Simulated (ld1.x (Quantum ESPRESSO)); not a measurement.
Results of a calculation; reference values are marked as such.
## Hardness and transferability of assorted potentials

Generated with ld1.x 7.5 (TM, RRKJ, ultrasoft, PAW), atompaw 4.2 or ONCVPSP 4.0.1. The cutoff is in Ry: for ld1.x and atompaw files where the sum of valence levels is converged to 10 mRy in a Bessel basis, for ONCV files where the hardest occupied wave has 1 mHa per electron of residual kinetic energy. The error is the largest all-electron minus pseudo excitation energy over each file’s own four to seven test configurations (ionisations up to +4, promotions, holes and added fractions of an electron), all of which were solved. The labels leave out finer settings (local radius, basis sizes, second energies), which also bear on the numbers. Spin-polarised tests are not counted. The rows are a selection from randomly drawn settings: files with unsolved tests, undetermined cutoffs or missed reference levels are left out.

A true bound ghost makes a file unfit for plane-wave use even where its test errors are small: the radial tests pick states by their node count and pass the ghost by.

```csv
element,potential,cutoff (Ry),largest error (meV),bound ghosts
V,"TM, PBEsol, scalar-relativistic, rc 1.95/3.10/1.60 (spd), local s, core correction no, reference 3d3 4s1 4p0",80,-217,none
Zn,"TM, LDA (PZ), scalar-relativistic, rc 1.40/2.00 (sp), local p, core correction no, reference 4s1.5 4p0.5",35,+145,s
Nb,"TM, LDA (PZ), scalar-relativistic, rc 2.95/2.90/1.60/2.70 (spdf), local s, core correction no, reference 4d4 5s1 5p0",40,-87,none
Nb,"TM, PBE, scalar-relativistic, rc 2.70/4.20/2.00/3.35 (spdf), local p, core correction no, reference 4d3 5s2 5p0",35,+271,none
Au,"TM, PBE, scalar-relativistic, rc 2.45/4.00/1.60 (spd), local s, core correction no, reference 5d10 6s1 6p0",45,-670,none
Ra,"TM, PBEsol, scalar-relativistic, rc 3.85/2.30/4.20 (spd), local s, core correction yes, reference 6p6 6d0.5 7s1.5 7p0",30,-365,none
```

(1) Fill in the row for Kr: TM, BLYP, non-relativistic, rc 0.95/1.55 (sp), local p, core correction no, reference 4s2 4p6.

(2) Fill in the row for Ag: PAW, BP86, scalar-relativistic, rc 2.20/4.50/1.80 (spd), local smoothed, core correction yes, reference 4d9 5s2 5p0.

(3) Fill in the row for Co: TM semilocal, LDA (PZ), scalar-relativistic, rc 1.85/3.30/1.40/3.55 (spdf), local p, core correction yes, reference 3d7 4s1 4p0.

Results:

(1) cutoff 230 Ry, largest error +218 meV, bound ghosts: s.

(2) cutoff 35 Ry, largest error -618 meV, bound ghosts: none.

(3) cutoff 140 Ry, largest error -202 meV, bound ghosts: none.

Time and hardware: 9 timed runs behind this needed 1.1 to 2.4 s of wall time each (median 2.1 s), on one thread (processor not recorded).
